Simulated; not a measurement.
Question: Es III, configuration [Rn] 5f10.75 6f0.25 (fractional occupations, a model configuration). All-electron calculation, Dirac Kohn-Sham, LDA (Slater exchange, Perdew-Zunger correlation), spin-unpolarised, spherical densities, finite nucleus; open shells fill j = l - 1/2 first; Fermi nuclear charge, rms radius 5.85 fm (estimated from 0.836 A^(1/3) + 0.57 fm). Program: a radial shooting solver on a logarithmic mesh with Libxc functionals.

Spin-orbit splittings of the eigenvalues, e(l+1/2) - e(l-1/2), with zeta = 2 splitting/(2l+1) and mean radii in bohr:

shell   occ.  splitting (eV)  zeta (eV)  <r> j=l-1/2  <r> j=l+1/2
2p         6            5543       3695      0.04026      0.05149
3p         6            1301      867.6       0.1229       0.1430
3d        10           252.2      100.9       0.1227       0.1285
4p         6           351.9      234.6       0.2809       0.3196
4d        10           62.85      25.14       0.3134       0.3245
4f        14           17.35      4.957       0.3076       0.3130
5p         6           90.88      60.59       0.5958       0.6774
5d        10           13.47      5.387       0.7425       0.7707
5f     10.75           1.821     0.5204        1.116        1.156
6p         6           14.11      9.405        1.421        1.687
6f      0.25               ?          ?        6.872        6.918

Estimate the 6f splitting.

Answer: 0.01908 eV (zeta = 0.005452 eV).

The calculation behind this took 0.21 s of wall time on one thread (processor not recorded).
